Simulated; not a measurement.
Ionisation of the bohrium ion Bh+, [Rn] 5f14 6d4 7s2, to [Rn] 5f14 6d4 7s1 as the strength of local exchange is varied. Method: scalar-relativistic Kohn-Sham, Slater X-alpha exchange (alpha = 2/3 is LDA exchange), no correlation, spin-unpolarised, spherical densities, point nucleus; computed with a radial shooting solver on a logarithmic mesh with Libxc functionals.

alpha  E(Bh+) (hartree)  exchange (hartree)  IE (eV)  -e of the level emptied (eV)  <r> of it (bohr)
0.554       -41435.6143           -492.9402   16.994                   13.157 (7s)             2.755
0.667       -41537.4743           -595.0050   18.048                   14.151 (7s)             2.701
0.759       -41620.5973           -678.4812   18.933                   14.990 (7s)             2.658
0.965       -41807.3471           -866.6277   20.993                   16.961 (7s)             2.566
0.994       -41833.7066           -893.2510   21.292                   17.249 (7s)             2.553
1.02        -41857.3538           -917.1488   21.562                   17.508 (7s)             2.542

NIST Atomic Spectra Database: 17.5 +/- 0.5 eV (semi-empirical). The Delta-SCF value meets it near alpha = 0.61. Spin polarisation and multiplet splitting are left out, so open shells lie too high by an amount that depends on their filling. Spin-orbit splitting is averaged out at the scalar-relativistic level.

Beside tabulated values, note that spin-unpolarised runs miss the spin-polarisation part of the exchange energy of open shells, and scalar-relativistic runs lack spin-orbit coupling.

Timing: 12 timed runs behind this took 0.16 to 0.17 s of wall time each (median 0.16 s), on one thread (processor not recorded).
